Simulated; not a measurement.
Ar+, configuration [Ne] 3s2 3p4 4p1 (not the ground configuration). All-electron calculation, scalar-relativistic Kohn-Sham, BLYP, spin-polarised, spherical densities, finite nucleus; open shells are filled with parallel spins first; Fermi nuclear charge, rms radius 3.4274 fm. Program: a radial shooting solver on a logarithmic mesh with Libxc functionals.

X-ray form factor f0, the Fourier transform of the density (f0(0) = 17):

| sin(theta)/lambda (1/angstrom) | f0 (electrons) |
|---|---|
| 0.05 | 16.349 |
| 0.1 | 15.045 |
| 0.15 | 13.762 |
| 0.2 | 12.538 |
| 0.25 | 11.358 |
| 0.3 | 10.292 |
| 0.4 | 8.667 |
| 0.5 | 7.616 |
| 0.6 | 6.866 |
| 0.8 | 5.609 |
| 1 | 4.441 |
| 1.25 | 3.245 |
| 1.5 | 2.428 |
| 2 | 1.617 |

Timing: the calculation behind this took 0.17 s of wall time on one thread (processor not recorded).
